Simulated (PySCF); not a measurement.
Match the calculated data to a structure.

All candidates are C5H9FSi.

* Polarisability: 86.3 au [CAM-B3LYP/def2-SVPD]
* 13C NMR: chemical shifts (computed TMS as zero) by class: 152.2 (1 C), 148.0 (1 C), 94.2 (1 C), 24.1 (1 C), 17.9 (1 C) ppm [GIAO PBE0/pcSseg-1]
* Dipole: 1.91 D [CAM-B3LYP/def2-SVPD]
* UV, strongest line: among the 8 lowest singlet transitions: S2 at 6.39 eV (194 nm, f = 0.362) [TDDFT CAM-B3LYP/def2-SVPD]
* Rotational structure: rotational constants A, B, C: 2.722, 1.854, 1.173 GHz [GFN2-xTB]
* 1H NMR: chemical shifts (computed TMS as zero) by class: 6.94 (1 H), 5.57 (1 H), 4.98 (1 H), 4.69 (1 H), 1.92 (3 H), 1.86 (1 H), 1.76 (1 H) ppm [GIAO PBE0/pcSseg-1]

Electronic properties: PySCF, gas phase, density fitting. Levels stand in brackets. One conformer (not necessarily the lowest) at the GFN2-xTB geometry, without solvent, vibrations or thermal averaging. Each NMR value is the plain mean over a class of atoms that symmetry, rotation or inversion makes alike.

Question: Which candidate is it?
A. `C#CC[C@H](F)[SiH2]C`
B. `FCC1=C(C[SiH3])C1`
C. `C=C/C=C(/C)[SiH2]F`
D. `CC#C[Si@H](F)CC`
E. `C/C=C1\[SiH2]C[C@H]1F`

Answer: E. It is `C/C=C1\[SiH2]C[C@H]1F`. Numbering: `[CH3:1]/[CH:2]=[C:3]1\[SiH2:4][CH2:5][C@H:6]1[F:7]`. Its formula, C5H9FSi, gives 2 degrees of unsaturation: 1 ring and 1 π bond in the structure found. 5 carbons fall into 5 classes; from least to most shielded: alkene CH carbon [C2] (152.2 ppm), fully substituted alkene carbon [C3] (148.0 ppm), sp3 C–F carbon [C6] (94.2 ppm), allylic carbon [C1] (24.1 ppm), ring sp3 carbon bound to silicon [C5] (17.9 ppm). Hydrogen classes from least to most shielded: 1 H on an alkene CH carbon, C2 (6.94 ppm), 1 H on an sp3 C–F carbon, C6 (5.57 ppm), 1 H on an SiH2 silicon, Si4 (4.98 ppm), 1 H on an SiH2 silicon, Si4 (4.69 ppm), 3 H on an allylic carbon, C1 (1.92 ppm), 1 H on an sp3 carbon bound to silicon, C5 (1.86 ppm), 1 H on an sp3 carbon bound to silicon, C5 (1.76 ppm). The optimised geometry has point group C1 and is an asymmetric top.

The others, at the same levels:
- `CC#C[Si@H](F)CC` fails: its computed 13C shifts are 113.7 (1 C), 84.1 (1 C), 13.5 (1 C), 8.1 (1 C), 5.7 (1 C) ppm, 1H shifts are 5.17 (1 H), 2.11 (3 H), 1.28 (3 H), 1.03 (1 H), 0.50 (1 H) ppm and strongest line among the 8 lowest singlet transitions is S7 at 8.03 eV (154 nm, f = 0.486) (against S2 at 6.39 eV).
- `C#CC[C@H](F)[SiH2]C` fails: its computed 13C shifts are 90.5 (1 C), 84.1 (1 C), 79.2 (1 C), 26.6 (1 C), -9.4 (1 C) ppm, 1H shifts are 4.85 (1 H), 4.59 (1 H), 4.06 (1 H), 3.17 (1 H), 2.77 (1 H), 1.47 (1 H), 0.35 (3 H) ppm and rotational constant A is 3.225 GHz (against 2.722 GHz).
- `FCC1=C(C[SiH3])C1` fails: its computed 13C shifts are 129.3 (1 C), 110.5 (1 C), 76.9 (1 C), 12.0 (1 C), 10.7 (1 C) ppm, 1H shifts are 5.64 (2 H), 3.96 (3 H), 2.39 (2 H), 1.03 (2 H) ppm and rotational constant A is 3.953 GHz (against 2.722 GHz).
- `C=C/C=C(/C)[SiH2]F` fails: its computed 13C shifts are 151.7 (1 C), 145.4 (1 C), 142.4 (1 C), 125.9 (1 C), 26.1 (1 C) ppm, 1H shifts are 6.82 (1 H), 6.16 (1 H), 5.61 (2 H), 5.49 (1 H), 5.44 (1 H), 2.19 (3 H) ppm and strongest line among the 8 lowest singlet transitions is S1 at 5.49 eV (226 nm, f = 0.718) (against S2 at 6.39 eV).

Each candidate is one conformer, not necessarily the lowest. Dipoles, sizes and rotational constants follow the conformer. The torsions of the flexible species, by atom-mapped SMILES:
- `[CH3:1][C:2]#[C:3][Si@H:4]([F:5])[CH2:6][CH3:7]`: C3–Si4–C6–C7 58°
- `[CH:1]#[C:2][CH2:3][C@H:4]([F:5])[SiH2:6][CH3:7]`: C2–C3–C4–F5 -172°, C3–C4–Si6–C7 176°
- `[F:1][CH2:2][C:3]1=[C:4]([CH2:5][SiH3:6])[CH2:7]1`: F1–C2–C3–C4 -107°, C3–C4–C5–Si6 104°
- `[CH2:1]=[CH:2]/[CH:3]=[C:4](/[CH3:5])[SiH2:6][F:7]`: C1–C2–C3–C4 179°, C3–C4–Si6–F7 -177°

Wall time of the runs with 16 atoms in the input: PBE0/pcSseg-1 NMR shielding (5 runs), 21 to 57 s each; TDDFT PBE0/def2-SVPD (2 runs), 45 to 74 s each; TDDFT CAM-B3LYP/def2-SVPD (3 runs), 48 to 97 s each. They ran on one thread of Arm Neoverse N1 or Arm Neoverse V2. This isn't a like-for-like benchmark. The hosts were shared with other jobs.
